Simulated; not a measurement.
A set of 12 reactions (group exchange), with CCSD(T)/CBS values in kJ/mol:

| reaction | ΔE |
| --- | --- |
| `C[SiH2]C1=C(F)C1` + `CO[BH][ZnH]` → `C[SiH2][BH][ZnH]` + `COC1=C(F)C1` | 263.5 |
| `N=CSCO` + `C=CBCl` → `C=CB(Cl)CO` + `N=CS` | -20.7 |
| `[OH][GeH]([OH])[SiH3]` + `CC` → `C[CH2][GeH]([OH])[OH]` + SiH₄ | 11.2 |
| `[OH][Zr]([OH])([Cl])[Cl]` + `C=C(C)I` → `[OH][Zr]([Cl])([Cl])[I]` + `C=C(C)O` | -5.4 |
| `CC(=O)CC=O` + `O=Cc1ccccc1` → `CC(=O)CC(=O)c1ccccc1` + `C=O` | 3.7 |
| `CCCC(O)CCC` + `CC#CCCC` → `CCCC#CCCCC` + `CCCCO` | 10.5 |
| `N[SiH2]CBCl` + `C[SiH2]Cl` → `N[SiH2]C[SiH2]Cl` + `CBCl` | 9.0 |
| `[AlH2][O][SiH2][AlH2]` + `O/C=C/[SiH3]` → `O/C=[C](\[AlH2])[SiH3]` + `[AlH2][O][SiH3]` | -42.4 |
| `[CH3][Al]1[CH2][S]1` + `S[CH2][SbH2]` → `[CH3][SbH][CH2]S` + `[CH2]1[AlH][S]1` | 18.6 |
| `CC[O][GaH2]` + `BC(=O)CO` → `[BH2][GaH][O]CC` + `O=CCO` | 9.4 |
| `C[CH2][InH][F]` + `C=CC(O)=S` → `C=[CH][InH][F]` + `CCC(O)=S` | 25.6 |
| `C/C(Cl)=C(\F)[SiH3]` + `C[O][Sn][S]C` → `C[S][Sn][O][SiH3]` + `C/C(F)=C(/C)Cl` | -202.4 |

Calculated with an electronic-structure code (gas phase, PBE0-D4/def2-TZVP geometries, no zero-point term in ΔE). CCSD(T)/CBS adds triple-zeta CCSD(T) − MP2 to the extrapolated MP2 energy (def2 sets, frozen cores). This one scheme is used for every species. Double bonds are as drawn, so ΔE can hold a change between cis and trans. DFT in def2-TZVPP. B3LYP here is the variant with VWN-RPA as its local correlation; programs differ in this. def2 core potentials past Kr. For Ga, Ge, I, In, Sb, Sn, Zr outer-core shells are correlated without core-valence functions, which leaves a few kJ/mol of doubt a bond. Scalar relativity is left out up to krypton. Each species was taken in one conformer, which may not be the lowest. Close contacts that the SMILES don't draw, and that count in the energies: O···B 1.73 Å in `BC(=O)CO`.

(1) Give the mean, mean absolute and largest difference (level minus CCSD(T)/CBS, kJ/mol) for: PBE-D4, r2SCAN-D4, PBE0-D4, B3LYP-D4, ωB97X-V, B2PLYP, r2SCAN, PBE0, MP2/def2-TZVPP, CCSD/def2-TZVPP, CCSD(T)/def2-TZVPP, HF/def2-QZVPP, MP2/CBS(def2), CCSD/CBS(def2). (An estimate is asked.)

The largest T1 diagnostic in the set is 0.018, for `C=CC(O)=S` (customary mark 0.02).

CCSD(T)/CBS is a level of theory with its own doubt, and the functionals carry their triple-zeta basis error, so these figures describe this set and don't rank the functionals.

Answers

(1) The calculation gave: 
```json
{"level": "PBE-D4", "mean": "4.5", "mean absolute": "9.6", "largest": "-19.9"}
{"level": "r2SCAN-D4", "mean": "2.4", "mean absolute": "6.2", "largest": "-13.9"}
{"level": "PBE0-D4", "mean": "1.6", "mean absolute": "7.4", "largest": "-16.9"}
{"level": "B3LYP-D4", "mean": "2.1", "mean absolute": "3.8", "largest": "8.3"}
{"level": "ωB97X-V", "mean": "0.7", "mean absolute": "3.9", "largest": "-10.2"}
{"level": "B2PLYP", "mean": "1.7", "mean absolute": "3.4", "largest": "8.1"}
{"level": "r2SCAN", "mean": "2.8", "mean absolute": "6.6", "largest": "-14.1"}
{"level": "PBE0", "mean": "2.5", "mean absolute": "8.4", "largest": "-16.9"}
{"level": "MP2/def2-TZVPP", "mean": "-1.0", "mean absolute": "4.6", "largest": "-12.4"}
{"level": "CCSD/def2-TZVPP", "mean": "-0.9", "mean absolute": "2.7", "largest": "6.1"}
{"level": "CCSD(T)/def2-TZVPP", "mean": "-0.3", "mean absolute": "1.8", "largest": "4.1"}
{"level": "HF/def2-QZVPP", "mean": "-3.8", "mean absolute": "9.1", "largest": "-21.9"}
{"level": "MP2/CBS(def2)", "mean": "-0.7", "mean absolute": "4.4", "largest": "12.9"}
{"level": "CCSD/CBS(def2)", "mean": "-0.6", "mean absolute": "2.1", "largest": "-4.9"}
```

Wall-clock times of runs on species here (4 to 25 atoms): PBE-D4/def2-TZVPP single point (48 runs), 0.4 to 12 s each on 2 to 4 threads, plus one NVIDIA H100 GPU for 9 of the runs; B3LYP-D4/def2-TZVPP single point (48 runs), 0.5 to 15 s each on 2 to 4 threads, plus one NVIDIA H100 GPU for 9 of the runs; wB97X-V/def2-TZVPP single point (48 runs), 0.95 to 20 s each on 2 to 4 threads, plus one NVIDIA H100 GPU for 9 of the runs; CCSD(T)/def2-QZVPP single point (5 runs), 7 s to 4.8 min each on 2 threads, plus one NVIDIA H100 GPU for 2 of the runs; PBE0-D4/def2-TZVP relaxation (48 runs), 2 s to 2.6 min each on 2 to 4 threads, plus one NVIDIA H100 GPU for 10 of the runs; PBE0-D4/def2-TZVP vibrational analysis (28 runs), 4 s to 4.8 min each on 2 to 4 threads, plus one NVIDIA H100 GPU for one of the runs. They ran on various AMD EPYC, Arm Neoverse and Intel Xeon processors (where recorded). Some hosts and some GPUs were shared, and the program was a development build.
